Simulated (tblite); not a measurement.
Species: C6H17NSi.
Cartesian coordinates in Å at the GFN2-xTB level; atoms count from 1:
```xyz
25
C6H17NSi angstrom
C     -1.3162    1.6251    0.6907
C     -0.6056    0.3383    1.0879
C      0.0247   -0.3988   -0.1020
C      0.6958   -1.6790    0.4257
N     -0.9964   -0.6738   -1.1164
C     -2.0966   -1.5496   -0.7561
Si     1.3307    0.6936   -1.0051
C      2.5503    1.4807    0.2194
H     -1.8749    2.0279    1.5337
H     -2.0040    1.4298   -0.1267
H     -0.6013    2.3754    0.3619
H      0.1817    0.5599    1.8121
H     -1.3174   -0.3238    1.5892
H      1.0723   -2.2804   -0.4009
H      1.5322   -1.4286    1.0745
H     -0.0047   -2.2831    1.0018
H     -0.5385   -1.0558   -1.9374
H     -2.7614   -1.6256   -1.6166
H     -2.6592   -1.1117    0.0661
H     -1.7939   -2.5666   -0.4694
H      2.0867   -0.1852   -1.9155
H      0.6587    1.7153   -1.8107
H      3.2914    2.0672   -0.3138
H      2.0518    2.1431    0.9205
H      3.0828    0.7300    0.7964
```

Level: GFN2-xTB in tblite, geometry and Hessian alike; calculated harmonic values, unscaled, isolated species. The method is semi-empirical: single wavenumbers can be off by several per cent or more. Modes of hydrogen on silicon can be 10 to 20 % off. One conformer, not necessarily the lowest.

Harmonic wavenumbers (cm⁻¹): 63.7, 71.6, 109.9, 123.3, 135.6, 183.4, 196.4, 228.6, 236.8, 273.9, 282.5, 339.8, 363.1, 406.8, 442.5, 501.2, 585.6, 632.7, 681.4, 760.1, 779.4, 797.4, 821.9, 822.5, 840.7, 884.5, 937.3, 1014.4, 1034.9, 1060.8, 1096.5, 1105.5, 1126.9, 1135.0, 1192.0, 1229.9, 1269.1, 1340.3, 1371.1, 1404.5, 1409.2, 1411.6, 1425.6, 1484.4, 1489.3, 1492.8, 1495.8, 1497.4, 1504.9, 1508.8, 1517.1, 1519.6, 2171.7, 2254.8, 2868.9, 2943.6, 2973.8, 2999.0, 3003.5, 3009.9, 3021.5, 3025.8, 3026.2, 3034.3, 3036.0, 3042.2, 3051.1, 3058.0, 3361.4.

A = 2170, B = 1192, C = 1030 MHz; mass 131.113 u (most abundant isotopes); point group C1, symmetry number 1.

Task: What is the zero-point energy?

Result: Half the sum of the wavenumbers: 47761 cm⁻¹ = 136.56 kcal/mol.

Task: Entropy at 298.15 K, 1 bar (ideal gas, RRHO, classical rotation)?

Result: Translation 40.55, rotation 29.18, vibration 37.14: S = 106.9 cal/(mol K).

Task: And Cp and H(298.15 K) − H(0)?

Result: Cp = 47.34 cal/(mol K), of which vibrations give 39.39 (their classical limit is 69 R = 137.1); H(298.15 K) − H(0) = 8.39 kcal/mol without the zero-point energy, 6.02 from vibrations.

Task: How do the functions run with temperature in this model?

Result: 
```
T (K)  S (cal/(mol K))  Cp (cal/(mol K))  H − H(0) (kcal/mol)  G − H(0) (kcal/mol)  ln q(vib)
  150             81.3              29.2                 2.72                -9.47       3.44
  250             99.1              41.4                 6.25               -18.52       6.89
  400            122.5              59.7                13.84               -35.17      11.98
  600            150.7              79.7                27.88               -62.55      18.57
  900            187.2             100.2                55.09              -113.40      27.89
```

q(vib) and H(0) count from the zero-point level.

Task: Blend soft modes into free rotors: weight 1/[1 + (100 cm⁻¹/ν̃)⁴] for the oscillator and the rest for a rotor with moment μB/(μ + B), μ = h/(8π²ν), B = 10⁻⁴⁴ kg m². What vibrational entropy results?

Result: 35.15 cal/(mol K) in place of 37.14, which changes −T·S at 298.15 K by +0.59 kcal/mol.

Hindered rotation and anharmonicity are outside this model. Other conformers, if any are populated, would add a mixing term that is left out. The structure is chiral; the term R ln 2 for an equal mix with its mirror image is left out.

Timing: the GFN2-xTB harmonic vibrations run behind this (25 atoms in its input) needed 1.2 s (wall time) on one thread of Arm Neoverse V1, with a peak memory of 0.18 GiB. The host was shared with other jobs.
